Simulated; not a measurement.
Values are calculated unless marked as measured or tabulated.
Species: Am13+. Configuration: [Hg] 6p2.

Level of theory: Dirac Kohn-Sham, BLYP, spin-unpolarised, spherical densities, finite nucleus; open shells fill j = l - 1/2 first; Fermi nuclear charge, rms radius 5.9048 fm (a radial shooting solver on a logarithmic mesh with Libxc functionals).

Energy parts (eV):
| part | energy |
|---|---|
| total | -828693.58 |
| kinetic | 1031981.29 |
| electron-nucleus | -2135562.68 |
| Hartree | 288511.05 |
| exchange-correlation | -13623.24 |

Orbitals (lengths in bohr, moments of r in powers of bohr; r(max) is where P^2 peaks):
orbital  occ.  eigenvalue (eV)    r(max)      <r^2>  small-component weight
1s1/2       2        -125317.1  0.007664  0.0002391                1.37e-01
2s1/2       2        -23882.19   0.04622   0.003502                3.26e-02
2p1/2       2        -23092.21   0.03265   0.002392                3.28e-02
2p3/2       4        -18597.44   0.04199   0.003553                2.73e-02
3s1/2       2        -6263.950    0.1307    0.02267                1.12e-02
3p1/2       2        -5897.370    0.1206    0.02027                1.12e-02
3p3/2       4        -4852.919    0.1391    0.02635                9.60e-03
3d3/2       4        -4267.642    0.1067    0.01969                9.50e-03
3d5/2       6        -4059.593    0.1115    0.02129                9.10e-03
4s1/2       2        -1794.464    0.2902     0.1043                4.14e-03
4p1/2       2        -1626.343    0.2856     0.1034                4.04e-03
4p3/2       4        -1349.003    0.3210     0.1301                3.42e-03
4d3/2       4        -1080.338    0.3081     0.1283                3.21e-03
4d5/2       6        -1029.805    0.3182     0.1366                3.06e-03
4f5/2       6        -676.5287    0.2682     0.1272                2.72e-03
4f7/2       8        -662.9480    0.2725     0.1312                2.66e-03
5s1/2       2        -575.3213    0.5956     0.4310                1.40e-03
5p1/2       2        -507.4801    0.6098     0.4611                1.31e-03
5p3/2       4        -436.8146    0.6796     0.5714                1.10e-03
5d3/2       4        -335.1159    0.7224     0.6790                9.26e-04
5d5/2       6        -323.9203    0.7437     0.7184                8.83e-04
6s1/2       2        -243.2090     1.174      1.611                4.83e-04
6p1/2       2        -217.9166     1.236      1.803                4.39e-04
6p3/2       0        -198.0309     1.360      2.155                3.84e-04

The highest occupied level is 6p1/2 at -217.92 eV. For comparison, the ionisation energy in NIST's Atomic Spectra Database is 225 eV (theoretical). In exact Kohn-Sham theory the highest level is minus the ionisation energy; the functional's error, spin-orbit coupling or QED terms that a run lacks, the filling of open shells and the uncertainty of a tabulated value can all part the two. Summed over all electrons, <r^2> = 22.43 bohr^2, which gives a Langevin (diamagnetic) susceptibility term of -17.8 x 10^-6 cm^3/mol.

Beside tabulated values, note that spin-unpolarised runs miss the spin-polarisation part of the exchange energy of open shells.

The calculation behind this took 0.19 s of wall time on one thread (processor not recorded).
